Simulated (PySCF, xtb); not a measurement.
In(H)3(SH2) (H5InS), SMILES S.[InH3] (of its parts, which are bonded in the computed structure), neutral, multiplicity 1.

Harmonic wavenumbers (cm⁻¹) from GFN2-xTB in xtb at its own minimum, in rising order: 87, 179, 257, 313, 396, 411, 566, 646, 655, 1118, 1526, 1658, 1694, 2401, 2404.

What does B3LYP-D3(BJ)/def2-TZVP (PySCF 2.14.0) give at its own minimum? (The exact figures need the calculation; the answer reports its results.)

69, 132, 236, 256, 411, 447, 597, 598, 613, 1210, 1759, 1769, 1780, 2679, 2691. Paired by order, the mean absolute difference is 93 cm⁻¹ and the zero-point energies are 20.5 and 21.8 kcal/mol.
